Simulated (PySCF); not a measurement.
Al$_{2}$Br$_{4}$Cl$_{2}$, singlet, geometry from GFN2-xTB (such geometries of metal compounds can be far from the true shape); DF-PBE-D4/6-31G* (PySCF).

Input for PySCF:
```python
from pyscf import gto, scf, dft

mol = gto.M(
    atom='''
Al    1.575955    0.005173    0.008048
Al   -1.575955   -0.005173   -0.008048
Cl   -0.005018    1.560101   -0.020192
Br    2.609330   -0.000764    2.001339
Br    2.629573    0.017962   -1.974586
Cl    0.005018   -1.560101    0.020192
Br   -2.629798    0.052145    1.973678
Br   -2.609105   -0.069343   -2.000432
''',
    basis='6-31g*',
    charge=0,
    spin=0,
    verbose=4,
)

mf = dft.RKS(mol)
mf.xc = 'pbe'
mf.disp = 'd4'
mf = mf.density_fit(auxbasis='def2-universal-jkfit')
mf.kernel()
```

It wrote (shortened):

```
PySCF version 2.14.0

[INPUT] verbose = 4
[INPUT] num. atoms = 8
[INPUT] num. electrons = 200
[INPUT] charge = 0
[INPUT] spin (= nelec alpha-beta = 2S) = 0
[INPUT] symmetry False subgroup None
[INPUT] Mole.unit = angstrom
[INPUT] Symbol           X                Y                Z      unit          X                Y                Z       unit  Magmom
[INPUT]  1 Al     1.575955000000   0.005173000000   0.008048000000 AA    2.978123334639   0.009775553242   0.015208515850 Bohr   0.0
[INPUT]  2 Al    -1.575955000000  -0.005173000000  -0.008048000000 AA   -2.978123334639  -0.009775553242  -0.015208515850 Bohr   0.0
[INPUT]  3 Cl    -0.005018000000   1.560101000000  -0.020192000000 AA   -0.009482645693   2.948163616660  -0.038157349907 Bohr   0.0
[INPUT]  4 Br     2.609330000000  -0.000764000000   2.001339000000 AA    4.930919068611  -0.001443750759   3.781982592411 Bohr   0.0
[INPUT]  5 Br     2.629573000000   0.017962000000  -1.974586000000 AA    4.969172794551   0.033943260649  -3.731426749400 Bohr   0.0
[INPUT]  6 Cl     0.005018000000  -1.560101000000   0.020192000000 AA    0.009482645693  -2.948163616660   0.038157349907 Bohr   0.0
[INPUT]  7 Br    -2.629798000000   0.052145000000   1.973678000000 AA   -4.969597982929   0.098539768765   3.729710878079 Bohr   0.0
[INPUT]  8 Br    -2.609105000000  -0.069343000000  -2.000432000000 AA   -4.930493880233  -0.131039278656  -3.780268610816 Bohr   0.0

nuclear repulsion = 2387.43134337834
number of shells = 80
number of NR pGTOs = 584
number of NR cGTOs = 200
basis = 6-31g*
ecp = {}

******** <class 'pyscf.df.df_jk.DFRKS'> ********
method = DFRKS
initial guess = minao
damping factor = 0
level_shift factor = 0
DIIS = <class 'pyscf.scf.diis.CDIIS'>
diis_start_cycle = 1
diis_space = 8
diis_damp = 0
SCF conv_tol = 1e-09
SCF conv_tol_grad = None
SCF max_cycles = 50
direct_scf = False
XC library pyscf.dft.libxc version 7.1.2
    S. Lehtola, C. Steigemann, M. J. T. Oliveira, and M. A. L. Marques,  SoftwareX 7, 1–5 (2018)
XC functionals = pbe
    J. P. Perdew, K. Burke, and M. Ernzerhof,  Phys. Rev. Lett. 77, 3865 (1996)
    J. P. Perdew, K. Burke, and M. Ernzerhof,  Phys. Rev. Lett. 78, 1396 (1997)
    J. P. Perdew, K. Burke, and M. Ernzerhof,  Phys. Rev. Lett. 77, 3865 (1996)
    J. P. Perdew, K. Burke, and M. Ernzerhof,  Phys. Rev. Lett. 78, 1396 (1997)
radial grids:
    Treutler-Ahlrichs [JCP 102, 346 (1995); DOI:10.1063/1.469408] (M4) radial grids

becke partition: Becke, JCP 88, 2547 (1988); DOI:10.1063/1.454033
pruning grids: <function nwchem_prune>
grids dens level: 3
symmetrized grids: False
atomic radii adjust function: <function treutler_atomic_radii_adjust>
small_rho_cutoff = 0
Set gradient conv threshold to 3.16228e-05
Initial guess from minao.
tot grids = 157816
Calc dispersion correction with DFTD4.
Parameters: xc=pbe, atm=True
init E= -11695.5628549561
  HOMO = -0.313821425714594  LUMO = -0.0812872350317875  gap/eV = 6.32758
cycle= 1 E= -11698.7813554574  delta_E= -3.22  |g|= 0.457  |ddm|=  3.4
  HOMO = -0.253961013775262  LUMO = -0.0903481812559539  gap/eV = 4.45213
cycle= 2 E= -11698.6958581951  delta_E= 0.0855  |g|= 0.65  |ddm|= 1.82
  HOMO = -0.270116522693154  LUMO = -0.0675810728225787  gap/eV = 5.51127
cycle= 3 E= -11698.8388369278  delta_E= -0.143  |g|= 0.175  |ddm|= 1.25
  HOMO = -0.274817901116711  LUMO = -0.0774054512350846  gap/eV = 5.37187
cycle= 4 E= -11698.8453811667  delta_E= -0.00654  |g|= 0.0197  |ddm|= 0.225
  HOMO = -0.274649588298392  LUMO = -0.0765010255074072  gap/eV = 5.39190
cycle= 5 E= -11698.8454927972  delta_E= -0.000112  |g|= 0.00593  |ddm|= 0.0391
  HOMO = -0.274464993785945  LUMO = -0.0765217958369586  gap/eV = 5.38631
cycle= 6 E= -11698.8455035872  delta_E= -1.08e-05  |g|= 0.00156  |ddm|= 0.0108
  HOMO = -0.274592912215595  LUMO = -0.0766050430385166  gap/eV = 5.38752
cycle= 7 E= -11698.8455041927  delta_E= -6.05e-07  |g|= 0.000193  |ddm|= 0.00236
  HOMO = -0.274584214188364  LUMO = -0.0765881884398425  gap/eV = 5.38775
cycle= 8 E= -11698.8455042046  delta_E= -1.19e-08  |g|= 1.47e-05  |ddm|= 0.000315
  HOMO = -0.274584835676653  LUMO = -0.0765885203381647  gap/eV = 5.38775
cycle= 9 E= -11698.8455042046  delta_E= -4.73e-11  |g|= 7.77e-06  |ddm|= 3.34e-05
  HOMO = -0.27458475793732  LUMO = -0.0765886824364888  gap/eV = 5.38775
Extra cycle  E= -11698.8455042046  delta_E= -1.82e-11  |g|= 7.74e-06  |ddm|= 2.55e-05
converged SCF energy = -11698.8455042046
```
